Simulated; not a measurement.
Reactions of CH$_{6}$BClOSi, SMILES `BOC[SiH2]Cl`.

Isolated molecules relaxed with PBE0-D4/def2-TZVP; ΔE leaves out vibrations. CBS: MP2 limit from def2 TZ/QZ plus the TZ coupled-cluster correction, frozen cores. This one scheme is used for every species. def2 core potentials past Kr. For Br, I outer-core shells are correlated without core-valence functions, which leaves a few kJ/mol of doubt a bond. Scalar relativity is left out up to krypton. Each species was taken in one conformer, which may not be the lowest. Close contacts that the SMILES don't draw, and that count in the energies: H···Al 1.99 Å in `B[NH][AlH][Cl]`.

```json
{"reaction": "`BOC[SiH2]Cl` → `CB[SiH](O)Cl`", "HF/CBS(def2) (kJ/mol)": "-40"}
{"reaction": "`BOC[SiH2]Cl` + `CCN[SiH3]` → `BN([SiH3])CC` + `OC[SiH2]Cl`", "HF/CBS(def2) (kJ/mol)": "22"}
{"reaction": "`BOC[SiH2]Cl` + `OCCO` → `BOCCO` + `OC[SiH2]Cl`", "HF/CBS(def2) (kJ/mol)": "7"}
{"reaction": "`BOC[SiH2]Cl` → `CB(Cl)O[SiH3]`", "HF/CBS(def2) (kJ/mol)": "-208"}
{"reaction": "`BOC[SiH2]Cl` + HI → `Cl[SiH2]CI` + `BO`", "HF/CBS(def2) (kJ/mol)": "-45"}
{"reaction": "`BOC[SiH2]Cl` + HBr → `BOC[SiH2]Br` + HCl", "HF/CBS(def2) (kJ/mol)": "7"}
{"reaction": "`BOC[SiH2]Cl` → `C[SiH2]B(O)Cl`", "HF/CBS(def2) (kJ/mol)": "-58"}
{"reaction": "`BOC[SiH2]Cl` + `N=C=O` → `BN=C=O` + `OC[SiH2]Cl`", "HF/CBS(def2) (kJ/mol)": "32"}
{"reaction": "`BOC[SiH2]Cl` + `[NH2][AlH][Cl]` → `B[NH][AlH][Cl]` + `OC[SiH2]Cl`", "HF/CBS(def2) (kJ/mol)": "51"}
{"reaction": "`BOC[SiH2]Cl` + `O[SiH3]` → `BOCO[SiH3]` + `[SiH3]Cl`", "HF/CBS(def2) (kJ/mol)": "26"}
```

(1) Give the CCSD(T)/CBS values in the same order. (Best estimate.)

Largest T1 diagnostic: 0.018, for `N=C=O`.

## Answers

(1) The program gave: -50, 1, 7, -205, -65, -1, -84, 38, 26, 45 kJ/mol.

Wall times of runs on species here (2 to 15 atoms): PBE0-D4/def2-TZVP vibrational analysis (15 runs), 1.5 s to 7.2 min each; PBE0-D4/def2-TZVP relaxation (22 runs), 0.65 s to 1.7 min each. They ran on 2 to 4 threads of various AMD EPYC, Arm Neoverse and Intel Xeon processors (where recorded). Some hosts were shared, so the times are rough. The program was a development build.
